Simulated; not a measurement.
Reactions of `OBSCO`.

Program: an electronic-structure code. Geometries: PBE0-D4/def2-TZVP. ΔE: electronic, gas phase. CCSD(T)/CBS is the MP2 limit (def2-TZVPP, def2-QZVPP) plus CCSD(T) − MP2 in def2-TZVPP, frozen cores. This one scheme is used for every species, atoms too. DFT in def2-TZVPP. B3LYP here is the variant with VWN-RPA as its local correlation; programs differ in this. Open shells (•) are unrestricted, without spin–orbit coupling. Spin–orbit coupling would lower the free atoms: a little for B, C, O, S. Bonds to Ge are less sure, by a few kJ/mol each and by 10 to 20 or more in all where they break to atoms, as the def2 sets lack core-valence functions. Scalar relativity is left out up to krypton. Each species was taken in one conformer, which may not be the lowest. Close contacts that the SMILES don't draw, and that count in the energies: N···B 1.92 Å in `B/C=N\BO`; S···B 2.14 Å in `BCSBO`.

| reaction | CCSD(T)/CBS(def2) (kJ/mol) |
| --- | --- |
| `OBSCO` + `BC=NB` → `B/C=N\BO` + `BSCO` | 21 |
| `OBSCO` + `CCF` → `OCCCF` + `OBS` | -5 |
| `OBSCO` → B• + C• + 5 H• + 2 O• + S• | 3820 |
| `OBSCO` + BH₃ → `BCSBO` + H₂O | -120 |
| `OBSCO` + H₂S → `OBS` + `OCS` | ? |
| `OBSCO` → `COB(O)S` | -160 |
| `OBSCO` + CH₃NH₂ → `CNBO` + `OCS` | -38 |
| `OBSCO` + CH₃SH → `CSBO` + `OCS` | ? |
| `OBSCO` + `C=CF` → `C=C(F)BO` + `OCS` | ? |
| `OBSCO` + `[OH][GeH3]` → `OBO` + `OC[S][GeH3]` | -85 |

**Question.** Fill in the missing values. (Best estimate.)

**Answer.** The program gave: `OBSCO` + H₂S → `OBS` + `OCS`: +12.9 kJ/mol; `OBSCO` + CH₃SH → `CSBO` + `OCS`: +11.3 kJ/mol; `OBSCO` + `C=CF` → `C=C(F)BO` + `OCS`: +54.8 kJ/mol.

Largest T1 diagnostic: 0.017, for `BC=NB`.

Wall-clock times of runs on species here (3 to 12 atoms): PBE0-D4/def2-TZVPP single point (22 runs), 0.2 to 4.9 s each; PBE0-D4/def2-TZVP vibrational analysis (16 runs), 0.8 s to 2.8 min each. They ran on 2 to 4 threads of various AMD EPYC, Arm Neoverse and Intel Xeon processors (where recorded). Some hosts were shared, and the program was a development build.
